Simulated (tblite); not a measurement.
Compound: C7H5OP.
Atom-mapped SMILES: `[cH:1]1[cH:2][cH:3][c:4]2[p:5][cH:6][o:7][c:8]2[cH:9]1` (hydrogens: H10 on C1; H11 on C2; H12 on C3; H13 on C6; H14 on C9)

All values are computed: GFN2-xTB (tblite) harmonic vibrations without scaling, gas phase. Against measured fundamentals such values can be off by several per cent, at times by over 20.

Harmonic wavenumbers (cm⁻¹): 178.2, 196.3, 330.3, 385.5, 443.1, 493.0, 504.1, 526.6, 672.8, 676.8, 713.2, 727.1, 775.0, 829.7, 870.3, 907.0, 924.3, 938.7, 1047.5, 1066.3, 1114.4, 1154.1, 1181.0, 1226.6, 1255.3, 1279.0, 1350.5, 1412.1, 1442.8, 1555.8, 1591.3, 3081.7, 3089.4, 3096.2, 3105.4, 3110.5.

A = 3156, B = 1331, C = 936.0 MHz; mass 136.008 u (most abundant isotopes); point group Cs, symmetry number 1.

**Question.** What is the zero-point energy?

**Answer.** Half the sum of the wavenumbers: 21626 cm⁻¹ = 258.71 kJ/mol.

**Question.** Give the ideal-gas entropy at 298.15 K and 1 bar in the rigid-rotor, harmonic-oscillator model (classical rotation).

**Answer.** Translation 170.13, rotation 120.47, vibration 51.02: S = 341.6 J/(mol K).

**Question.** And Cp and H(298.15 K) − H(0)?

**Answer.** Cp = 120.29 J/(mol K), of which vibrations give 87.03 (their classical limit is 36 R = 299.3); H(298.15 K) − H(0) = 19.91 kJ/mol without the zero-point energy, 10.00 from vibrations.

**Question.** What must be added to the electronic energy to get the Gibbs energy at 298.15 K and 1 bar?

**Answer.** ZPE + [H(298.15 K) − H(0)] − T·S = 258.71 + 19.91 − 101.85 = 176.77 kJ/mol.

**Question.** How do the functions run with temperature in this model?

**Answer.** 
```csv
T (K),S (J/(mol K)),Cp (J/(mol K)),H − H(0) (kJ/mol),G − H(0) (kJ/mol),ln q(vib)
150,281.5,62.6,6.45,-35.77,0.48
250,322.2,101.0,14.58,-65.96,1.49
400,382.3,157.5,34.11,-118.82,3.60
600,457.0,210.0,71.29,-202.89,6.92
900,551.5,254.3,141.65,-354.67,12.03
```

q(vib) and H(0) count from the zero-point level.

**Question.** Which modes carry the vibrational entropy at 298.15 K?

**Answer.** 178.2 cm⁻¹: 9.82; 196.3 cm⁻¹: 9.07; 330.3 cm⁻¹: 5.27; 385.5 cm⁻¹: 4.26; 443.1 cm⁻¹: 3.42; 493.0 cm⁻¹: 2.83 J/(mol K); the other 30 give 16.36 together.

Hindered rotation and anharmonicity are outside this model.
